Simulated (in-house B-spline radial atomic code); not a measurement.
Spin-orbit splittings of orbital energies (j = l + 1/2 less j = l - 1/2) and ratios of mean radii (lower j over upper j) along the 71-electron series, configuration [Xe] 4f14 5d3. Computed with a B-spline radial code for spherical atoms: Dirac-Hartree-Fock, average of the configuration, finite nuclei.

For ions that NIST doesn't list, the configuration is carried over from the isoelectronic series.

| ion | Z | splitting of 5p (eV) | radius ratio of 5p | splitting of 4p (eV) | radius ratio of 4p | splitting of 5d (eV) | radius ratio of 5d |
| --- | --- | --- | --- | --- | --- | --- | --- |
| Lr32+ | 103 | 143.04 | 0.89822 | 461.63 | 0.87464 | 24.094 | 0.97377 |
| Rf33+ | 104 | 153.1 | 0.896 | 489.38 | 0.87172 | 25.704 | 0.97336 |
| Db34+ | 105 | 163.75 | 0.89371 | 518.65 | 0.86872 | 27.387 | 0.97295 |
| Sg35+ | 106 | ? | ? | ? | ? | ? | ? |
| Bh36+ | 107 | 186.98 | 0.88889 | 582.11 | 0.86248 | 30.985 | 0.97209 |
| Hs37+ | 108 | 199.63 | 0.88637 | 616.5 | 0.85923 | 32.903 | 0.97165 |
| Mt38+ | 109 | ? | ? | ? | ? | ? | ? |
| Ds39+ | 110 | 227.17 | 0.88109 | 691.03 | 0.85247 | 36.991 | 0.97075 |
| Rg40+ | 111 | 242.17 | 0.87831 | 731.47 | 0.84894 | 39.166 | 0.97028 |

Problem. Fill in the row of Sg35+.

Solution. splitting of 5p (eV): 175.03; radius ratio of 5p: 0.89134; splitting of 4p (eV): 549.53; radius ratio of 4p: 0.86564; splitting of 5d (eV): 29.147; radius ratio of 5d: 0.97252.

Problem. Fill in the row of Mt38+.

Solution. splitting of 5p (eV): 213; radius ratio of 5p: 0.88377; splitting of 4p (eV): 652.76; radius ratio of 4p: 0.85589; splitting of 5d (eV): 34.905; radius ratio of 5d: 0.9712.

Problem. With what power of Z does the column «splitting of 4p (eV)» change over this range?

Solution. A fit of the logarithm of its size against log Z from Z = 103 to 111 has slope 6.15. An unscreened hydrogenic electron would give 4 at low Z; screening makes the apparent power larger near the neutral end, and relativity raises it again at high Z.

Run times: 9 timed runs behind this took 0.93 to 1.3 s of wall time each (median 1.2 s), on one thread (processor not recorded).
